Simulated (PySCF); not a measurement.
Computed spin Hamiltonian

C5H6NO2 (doublet state).
Z-matrix (Å and degrees, GFN2-xTB geometry), rows numbered from 1:
```
O 
C   1  1.2017
N   2  1.3141  1  131.36
C   3  1.2895  2  139.17  1  -130.75
C   4  1.3837  3  132.80  2  -162.33
C   5  1.5060  4   93.11  3  -173.78
O   6  1.3948  5  118.39  4  -121.98
C   4  1.5207  3  133.44  2    24.74
H   2  1.1299  1  118.96  3   170.20
H   5  1.0728  4  134.06  3     1.97
H   6  1.0947  5  113.99  4   113.54
H   7  0.9645  6  109.36  5    45.33
H   8  1.0871  4  115.57  3    57.17
H   8  1.0892  4  114.35  3   -71.17
```

The hyperfine couplings belong to this conformer and change with its torsions.

Identity: `[N](C=O)C1C[C@@H](C=1)O` [radical].

Method used: PySCF 2.14.0, UKS B3LYP, pcH-1 on C H N O, non-relativistic, mean-field spin-orbit, GIAO. Isolated species at its GFN2-xTB geometry (one conformer only). A GFN2-xTB geometry isn't a minimum of the functional, and hyperfine couplings can be far from their values at a DFT geometry. The frame is twisted about the C2–N3 bond at this geometry (dihedral H9–C2–N3–C4 = 58°); couplings at other torsion angles weren't computed. The SCF solution wasn't tested for stability. ⟨S²⟩ is 0.773 where a pure state has 0.75.

```
g1, g2, g3        : 2.00228, 2.00261, 2.00401
g_iso             : 2.00296
Form of g         : rhombic: the two nearest values differ by 19 % of g3 − g1
⟨S²⟩              : 0.7725 (exact 0.7500)
α and β electrons : 30, 29
Basis functions   : 260
```

Isotropic coupling and dipolar principal values T1 to T3, in 10⁻⁴ cm⁻¹ (1 × 10⁻⁴ cm⁻¹ = 2.998 MHz):

```json
{"atom": "O1", "isotope": "17O", "a_iso": "-1.0", "T1": "-3.1", "T2": "1.0", "T3": "2.1", "Mulliken spin population": "0.01"}
{"atom": "C2", "isotope": "13C", "a_iso": "-8.8", "T1": "-1.7", "T2": "-0.2", "T3": "1.9", "Mulliken spin population": "-0.03"}
{"atom": "N3", "isotope": "14N", "a_iso": "7.2", "T1": "-7.4", "T2": "-6.9", "T3": "14.3", "Mulliken spin population": "0.45"}
{"atom": "C4", "isotope": "13C", "a_iso": "-14.9", "T1": "-8.2", "T2": "2.4", "T3": "5.7", "Mulliken spin population": "-0.19"}
{"atom": "C5", "isotope": "13C", "a_iso": "19.9", "T1": "-18.1", "T2": "-17.5", "T3": "35.6", "Mulliken spin population": "0.69"}
{"atom": "C6", "isotope": "13C", "a_iso": "-7.5", "T1": "-0.6", "T2": "-0.2", "T3": "0.9", "Mulliken spin population": "-0.04"}
{"atom": "O7", "isotope": "17O", "a_iso": "-3.9", "T1": "-4.0", "T2": "1.8", "T3": "2.1", "Mulliken spin population": "0.03"}
{"atom": "C8", "isotope": "13C", "a_iso": "1.4", "T1": "-0.6", "T2": "0.2", "T3": "0.5", "Mulliken spin population": "0.01"}
{"atom": "H9", "isotope": "1H", "a_iso": "37.9", "T1": "-1.4", "T2": "-0.2", "T3": "1.5", "Mulliken spin population": "0.06"}
{"atom": "H10", "isotope": "1H", "a_iso": "-13.8", "T1": "-8.0", "T2": "-0.7", "T3": "8.7", "Mulliken spin population": "-0.02"}
{"atom": "H11", "isotope": "1H", "a_iso": "20.8", "T1": "-1.3", "T2": "-0.5", "T3": "1.8", "Mulliken spin population": "0.03"}
{"atom": "H12", "isotope": "1H", "a_iso": "-0.9", "T1": "-1.8", "T2": "0.0", "T3": "1.8", "Mulliken spin population": "0.00"}
{"atom": "H13", "isotope": "1H", "a_iso": "-1.8", "T1": "-0.8", "T2": "-0.3", "T3": "1.1", "Mulliken spin population": "0.00"}
{"atom": "H14", "isotope": "1H", "a_iso": "-0.8", "T1": "-0.7", "T2": "-0.3", "T3": "1.1", "Mulliken spin population": "0.00"}
```

The largest Mulliken spin populations are on C5 (+0.69), N3 (+0.45) and C4 (-0.19). The angles at C5 add up to 359.8°, so it is planar; its axial dipolar tensor and the negative coupling of its proton fit spin in a p orbital normal to that plane.

N3, the radical centre as drawn in `O=C[N]C1=C[C@@H](O)C1`, holds a spin population of +0.45 out of 1.

Under fast tumbling the dipolar parts average out, and these isotropic splittings remain (the largest six): 1 × 1H (H9, I = 1/2, 2 lines) with 4.06 mT, 1 × 1H (H11, I = 1/2, 2 lines) with 2.23 mT, 1 × 1H (H10, I = 1/2, 2 lines) with 1.48 mT, 1 × 14N (N3, I = 1, 3 lines) with 0.77 mT, 1 × 1H (H13, I = 1/2, 2 lines) with 0.19 mT and 1 × 1H (H12, I = 1/2, 2 lines) with 0.10 mT.

The 17O coupling of O7 (-11.8 MHz) shows only in satellite lines or after enrichment, since that isotope makes up about 0.038 % of natural oxygen.

The 13C coupling of C5 (59.6 MHz) shows only in satellite lines or after enrichment, since that isotope makes up about 1.07 % of natural carbon.

β density exceeds α density at some nuclei, such as C4 (-0.0397), C2 (-0.0235) and C6 (-0.0201), spin density in bohr⁻³. In a single determinant that takes different orbitals for the two spins, that is spin polarisation.

The PySCF run behind this (14 atoms in its input) took 51 s (wall time) on one thread of Arm Neoverse V2, with a peak memory of 0.97 GiB. The host was shared with other jobs.
